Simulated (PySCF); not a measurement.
## Basis-set dependence of population analyses: CH7B2P

CH7B2P.
Cartesian coordinates in Å at the PBE0-D3(BJ)/def2-SVP level; atoms count from 1:
```
atom  x, y, z in Å
B1    -1.594    0.559   -0.499
C2    -0.641   -0.329    0.350
B3     0.678   -0.428   -0.490
P4     2.228    0.558   -0.087
H5    -1.868    1.686   -0.155
H6    -2.044    0.145   -1.542
H7    -0.491    0.016    1.382
H8    -1.045   -1.360    0.312
H9     0.679   -1.010   -1.552
H10    3.275   -0.330   -0.451
H11    2.329    0.471    1.328
```

PBE0 throughout (PySCF), one geometry, spherical d and f functions. One conformer (not necessarily the lowest) at the PBE0-D3(BJ)/def2-SVP geometry, without solvent, vibrations or thermal averaging. Atoms taken as equivalent share a column and are averaged. The first 7 of 8 kinds of atom are listed.

Mulliken charges (e):

```csv
basis,functions,B1,C2,B3,P4,H5/H6,H7/H8,H9
STO-3G,31,+0.161,-0.349,+0.050,+0.223,-0.049,+0.087,-0.048
6-31G,54,+0.203,-0.682,+0.072,-0.004,-0.023,+0.194,+0.024
pcSseg-0,54,+0.246,-1.127,+0.182,-0.248,+0.034,+0.271,+0.119
6-31G*,74,+0.092,-0.583,+0.067,-0.116,+0.002,+0.197,+0.035
cc-pVDZ,95,-0.012,-0.047,-0.098,-0.042,-0.010,+0.058,+0.023
def2-SVP,95,+0.025,-0.137,-0.084,-0.011,-0.010,+0.077,+0.027
"6-311+G(2d,p)",158,-0.025,-0.422,+0.121,-0.146,0.000,+0.161,+0.021
aug-cc-pVDZ,159,-1.251,+0.722,-0.625,-0.983,+0.637,-0.375,+0.822
def2-TZVP,172,-0.061,-0.233,-0.013,-0.196,+0.020,+0.131,+0.037
IGLO-III,219,+0.170,-0.466,+0.090,+0.167,-0.038,+0.130,-0.025
cc-pVTZ,222,-0.042,-0.221,-0.037,-0.080,+0.021,+0.107,+0.037
```

IAO charges (e):

```
        basis  functions      B1      C2      B3      P4   H5/H6   H7/H8      H9
       STO-3G         31  +0.093  -0.518  -0.049  +0.225  -0.001  +0.152  +0.008
        6-31G         54  +0.066  -0.538  -0.040  +0.057  +0.013  +0.175  +0.029
     pcSseg-0         54  +0.062  -0.534  -0.053  +0.048  +0.013  +0.175  +0.031
       6-31G*         74  +0.084  -0.532  -0.035  +0.111  +0.005  +0.170  +0.022
      cc-pVDZ         95  +0.067  -0.530  -0.044  +0.109  +0.010  +0.171  +0.025
     def2-SVP         95  +0.075  -0.525  -0.044  +0.121  +0.006  +0.169  +0.022
6-311+G(2d,p)        158  +0.069  -0.541  -0.046  +0.119  +0.010  +0.175  +0.026
  aug-cc-pVDZ        159  +0.068  -0.538  -0.041  +0.100  +0.010  +0.174  +0.026
    def2-TZVP        172  +0.070  -0.541  -0.046  +0.121  +0.010  +0.175  +0.026
     IGLO-III        219  +0.069  -0.543  -0.049  +0.124  +0.010  +0.175  +0.026
      cc-pVTZ        222  +0.069  -0.542  -0.044  +0.112  +0.010  +0.175  +0.026
```

Hirshfeld charges (e):

```json
{"basis": "STO-3G", "functions": "31", "B1": "+0.161", "C2": "-0.132", "B3": "+0.086", "P4": "+0.109", "H5/H6": "-0.074", "H7/H8": "+0.024", "H9": "-0.080"}
{"basis": "6-31G", "functions": "54", "B1": "+0.148", "C2": "-0.180", "B3": "+0.092", "P4": "0.000", "H5/H6": "-0.059", "H7/H8": "+0.051", "H9": "-0.054"}
{"basis": "pcSseg-0", "functions": "54", "B1": "+0.154", "C2": "-0.194", "B3": "+0.089", "P4": "+0.027", "H5/H6": "-0.061", "H7/H8": "+0.046", "H9": "-0.060"}
{"basis": "6-31G*", "functions": "74", "B1": "+0.148", "C2": "-0.179", "B3": "+0.096", "P4": "-0.004", "H5/H6": "-0.060", "H7/H8": "+0.053", "H9": "-0.053"}
{"basis": "cc-pVDZ", "functions": "95", "B1": "+0.149", "C2": "-0.199", "B3": "+0.094", "P4": "+0.024", "H5/H6": "-0.060", "H7/H8": "+0.054", "H9": "-0.057"}
{"basis": "def2-SVP", "functions": "95", "B1": "+0.150", "C2": "-0.204", "B3": "+0.094", "P4": "+0.031", "H5/H6": "-0.061", "H7/H8": "+0.054", "H9": "-0.058"}
{"basis": "6-311+G(2d,p)", "functions": "158", "B1": "+0.154", "C2": "-0.210", "B3": "+0.092", "P4": "+0.030", "H5/H6": "-0.058", "H7/H8": "+0.053", "H9": "-0.053"}
{"basis": "aug-cc-pVDZ", "functions": "159", "B1": "+0.150", "C2": "-0.215", "B3": "+0.096", "P4": "+0.027", "H5/H6": "-0.057", "H7/H8": "+0.055", "H9": "-0.052"}
{"basis": "def2-TZVP", "functions": "172", "B1": "+0.150", "C2": "-0.209", "B3": "+0.095", "P4": "+0.024", "H5/H6": "-0.058", "H7/H8": "+0.054", "H9": "-0.053"}
{"basis": "IGLO-III", "functions": "219", "B1": "+0.147", "C2": "-0.215", "B3": "+0.095", "P4": "+0.033", "H5/H6": "-0.057", "H7/H8": "+0.054", "H9": "-0.054"}
{"basis": "cc-pVTZ", "functions": "222", "B1": "+0.150", "C2": "-0.208", "B3": "+0.096", "P4": "+0.024", "H5/H6": "-0.058", "H7/H8": "+0.055", "H9": "-0.053"}
```

Some averages cover members that differ in this geometry, most widely: H5/H6, Mulliken in aug-cc-pVDZ +0.607 to +0.668; H7/H8, Mulliken in aug-cc-pVDZ -0.405 to -0.346; H7/H8, IAO in pcSseg-0 +0.153 to +0.196; H7/H8, IAO in def2-SVP +0.147 to +0.190 e.

**Question.** Which scheme is steadiest as the basis changes?

**Answer.** Largest range over the bases for any column: Hirshfeld 0.11 e, IAO 0.18 e, Mulliken 1.85 e. Hirshfeld charges move least and Mulliken charges most, counted in e. Without the minimal STO-3G basis the ranges are Hirshfeld 0.04, IAO 0.08, Mulliken 1.85 e.

**Question.** How much do the charges still move between the two largest bases, IGLO-III and cc-pVTZ?

**Answer.** At most, over all atoms: Mulliken 0.247 e, IAO 0.012 e, Hirshfeld 0.009 e.

**Question.** What do the same runs give for the total energy, the frontier levels and the dipole moment?

**Answer.** 
```tsv
basis	energy (Eh)	HOMO (eV)	LUMO (eV)	μ (D)
STO-3G	-428.1428	-4.56	1.14	1.55
6-31G	-433.0058	-7.23	-1.78	1.85
pcSseg-0	-432.4708	-7.45	-2.06	1.87
6-31G*	-433.0535	-7.23	-1.78	1.63
cc-pVDZ	-433.0815	-7.28	-1.92	1.50
def2-SVP	-432.9059	-7.30	-1.96	1.54
6-311+G(2d,p)	-433.1120	-7.38	-2.06	1.44
aug-cc-pVDZ	-433.0872	-7.37	-2.04	1.43
def2-TZVP	-433.1187	-7.37	-2.04	1.43
IGLO-III	-433.1226	-7.35	-2.03	1.39
cc-pVTZ	-433.1215	-7.36	-2.03	1.43
```

The dipole is fixed by the density alone, so its range of 0.48 D shows that the density itself changes with the basis, not only its division among atoms.

Cost: 11 timed runs behind this (inputs of 11 atoms) needed 2 to 20 s of wall time each (median 6.4 s), on one thread of Arm Neoverse V1. For example: PBE0/STO-3G NMR shielding, 2 s; PBE0/6-31G NMR shielding, 3.9 s; PBE0/def2-SVP NMR shielding, 5.9 s; PBE0/6-311+G(2d,p) NMR shielding, 12 s; PBE0/def2-TZVP NMR shielding, 13 s; PBE0/cc-pVTZ NMR shielding, 20 s. The times give a sense of scale, and aren't a controlled comparison. The hosts were shared with other jobs.
